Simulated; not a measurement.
Reactions of CH7AlSeSi (`[CH3][AlH][SiH2][SeH]`).

Isolated molecules relaxed with PBE0-D4/def2-TZVP; ΔE leaves out vibrations. CCSD(T)/CBS is the MP2 limit (def2-TZVPP, def2-QZVPP) plus CCSD(T) − MP2 in def2-TZVPP, frozen cores. This one scheme is used for every species. Functionals use def2-TZVPP. B3LYP here is the variant with VWN-RPA as its local correlation; programs differ in this. def2 core potentials past Kr. For Ga, Se, Te outer-core shells are correlated without core-valence functions, which leaves a few kJ/mol of doubt a bond. Scalar relativity is left out up to krypton. One conformer a species, not always the lowest. Close contacts that the SMILES don't draw, and that count in the energies: H···Al 1.98 Å in `[CH3][AlH][SiH2]S[SiH3]`.

```json
{"reaction": "`[CH3][AlH][SiH2][SeH]` + H₂S → `[CH3][AlH][SiH2]S` + H₂Se", "MP2/CBS(def2) (kcal/mol)": "2.5", "B3LYP-D4 (kcal/mol)": "1.7", "ωB97M-V (kcal/mol)": "1.6"}
{"reaction": "`[CH3][AlH][SiH2][SeH]` + CH₃OH → `CO[SiH2][AlH][CH3]` + H₂Se", "MP2/CBS(def2) (kcal/mol)": "-1.2", "B3LYP-D4 (kcal/mol)": "-3.7", "ωB97M-V (kcal/mol)": "-3.1"}
{"reaction": "`[CH3][AlH][SiH2][SeH]` + `BCN=C` → `BC/N=C/[SeH]` + `[CH3][AlH][SiH3]`", "MP2/CBS(def2) (kcal/mol)": "22.3", "B3LYP-D4 (kcal/mol)": "19.8", "ωB97M-V (kcal/mol)": "21.4"}
{"reaction": "`[CH3][AlH][SiH2][SeH]` + `CCBS[SiH3]` → `[CH3][AlH][SiH2]S[SiH3]` + `CCB[SeH]`", "MP2/CBS(def2) (kcal/mol)": "-4.6", "B3LYP-D4 (kcal/mol)": "-3.0", "ωB97M-V (kcal/mol)": "-4.2"}
{"reaction": "`[CH3][AlH][SiH2][SeH]` + H₂Te → `[CH3][AlH][TeH]` + `[SiH3][SeH]`", "MP2/CBS(def2) (kcal/mol)": "-32.6", "B3LYP-D4 (kcal/mol)": "-27.8", "ωB97M-V (kcal/mol)": "-29.1"}
{"reaction": "`[CH3][AlH][SiH2][SeH]` + `C=O` → `[CH3][AlH][CH]=O` + `[SiH3][SeH]`", "MP2/CBS(def2) (kcal/mol)": "5.6", "B3LYP-D4 (kcal/mol)": "5.8", "ωB97M-V (kcal/mol)": "4.5"}
{"reaction": "`[CH3][AlH][SiH2][SeH]` + `N[SiH3]` → `[SiH3]N[SiH2][SeH]` + `[CH3][AlH2]`", "MP2/CBS(def2) (kcal/mol)": "-15.9", "B3LYP-D4 (kcal/mol)": "-14.0", "ωB97M-V (kcal/mol)": "-15.0"}
{"reaction": "`[CH3][AlH][SiH2][SeH]` + `C#CO` → `C#C[O][AlH][CH3]` + `[SiH3][SeH]`", "MP2/CBS(def2) (kcal/mol)": "-39.7", "B3LYP-D4 (kcal/mol)": "-38.3", "ωB97M-V (kcal/mol)": "-38.5"}
{"reaction": "`[CH3][AlH][SiH2][SeH]` + `C[O][GaH][CH3]` → `[CH3][AlH][SiH2]C` + `C[O][GaH][SeH]`", "MP2/CBS(def2) (kcal/mol)": "-9.2", "B3LYP-D4 (kcal/mol)": "-10.6", "ωB97M-V (kcal/mol)": "-10.2"}
{"reaction": "`[CH3][AlH][SiH2][SeH]` + CH₃OH → `CO[SiH2][SeH]` + `[CH3][AlH2]`", "MP2/CBS(def2) (kcal/mol)": "-21.9", "B3LYP-D4 (kcal/mol)": "-20.4", "ωB97M-V (kcal/mol)": "-21.5"}
```

(1) Give the CCSD(T)/CBS values in the same order. (Estimate.)

Largest T1 diagnostic: 0.015, for `C=O`.

Answers

(1) Computed: 2.3, -2.0, 22.1, -4.1, -29.4, 6.3, -13.7, -37.3, -9.6, -19.8 kcal/mol.

Wall-clock times of runs on species here (3 to 14 atoms): PBE0-D4/def2-TZVPP single point (26 runs), 0.25 to 7 s each; B97M-V/def2-TZVPP single point (21 runs), 0.55 to 14 s each; wB97M-V/def2-TZVPP single point (26 runs), 0.7 to 18 s each; MP2/def2-QZVPP single point (18 runs), 7.5 to 40 s each; PBE0-D4/def2-TZVP relaxation (26 runs), 0.6 s to 3.3 min each; PBE0-D4/def2-TZVP vibrational analysis (21 runs), 1.5 s to 3.8 min each. They ran on 2 to 4 threads of various AMD EPYC and Arm Neoverse processors (where recorded). Some hosts were shared, so the times are rough. The program was a development build.
